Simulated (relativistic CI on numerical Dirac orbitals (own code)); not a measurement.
Radial Dirac CI calculation of Ra.

Command:

```sh
python run_levels.py task.json out
```

Input:

```
atom Ra  Z=88  charge=0  electrons=88
nucleus A=226  rms_radius_fm=5.7211
hamiltonian dirac-coulomb  breit=on  qed=on  c_scale=1
orbitals kli  potential=per-configuration
slater_scale 1
correlation none
mixing on
grid step=0.08 r_max=323.6
scf mixing=0.4 start=green max_iterations=58 tolerance=2e-08 node_fill=0.05
configurations
  [Rn] 7s2
  [Rn] 7s 7p
end
```

Output:

```
SCF 1: [Rn] 7s2
 iter      energy (Ha)   residual   last orbital (Ha)
    1    -25013.308184   1.75e+00     -0.15969
    2    -25025.998970   7.62e-01     -0.14871
    3    -25027.589636   3.19e-01     -0.16115
    4    -25027.839681   5.98e-02     -0.16946
    5    -25027.844815   6.26e-03     -0.16607
    6    -25027.846644   2.91e-03     -0.16599
    7    -25027.846434   2.13e-04     -0.16606
    8    -25027.846487   1.16e-04     -0.16606
    9    -25027.846474   1.71e-05     -0.16606
   10    -25027.846472   5.66e-07     -0.16606
   11    -25027.846472   8.87e-08     -0.16606
   12    -25027.846472   6.51e-09     -0.16606
SCF 2: [Rn] 7s 7p
 iter      energy (Ha)   residual   last orbital (Ha)
    1    -25013.270458   1.75e+00     -0.08969
    2    -25025.937941   7.62e-01     -0.08966
    3    -25027.535423   3.16e-01     -0.09670
    4    -25027.782389   5.81e-02     -0.10118
    5    -25027.786823   6.44e-03     -0.09992
    6    -25027.788704   2.79e-03     -0.09992
    7    -25027.788529   1.49e-04     -0.10000
    8    -25027.788571   1.21e-04     -0.10002
    9    -25027.788556   4.96e-06     -0.10002
   10    -25027.788555   3.88e-07     -0.10002
   11    -25027.788556   1.44e-07     -0.10002
   12    -25027.788556   2.33e-08     -0.10002
   13    -25027.788556   1.19e-08     -0.10002
orbital energies (Ha): 5p1/2 -6.8832  5p3/2 -5.4648  5d3/2 -2.6441  5d5/2 -2.4442  6s -1.2909  6p1/2 -0.7813  6p3/2 -0.5800  7s -0.1661
configuration averages (Ha): Dirac-Coulomb, Breit, QED
  7s2                         -25027.846472   31.933035   22.267151
  7s 7p                       -25027.788556   31.933089   22.266929
levels: no., configuration, term, J, E (cm-1), weight
   1 7s2                    1S   0                0.0  1.00
   2 7s 7p                  3P*  0             7461.8  1.00
   3 7s 7p                  3P*  1             8635.3  1.00
   4 7s 7p                  3P*  2            10892.5  1.00
   5 7s 7p                  1P*  1            21419.9  1.00
lowest total energy -24973.646285 Ha
end: converged
```

Against the reference input this run has: grid step 0.08. The reference run ends at -24973.657266 Ha with Breit and QED terms. The iteration limit was 58 against 150. This setting is bad on purpose; its numbers may not be properties of the ion.

With so few configurations and no correlation, terms lie too far apart (by 10 to 50 % or more near neutrality), their order can be wrong, and levels of other configurations are missing.

Run time about 0.068 s of CPU on one thread of Neoverse-V1 (shared host).
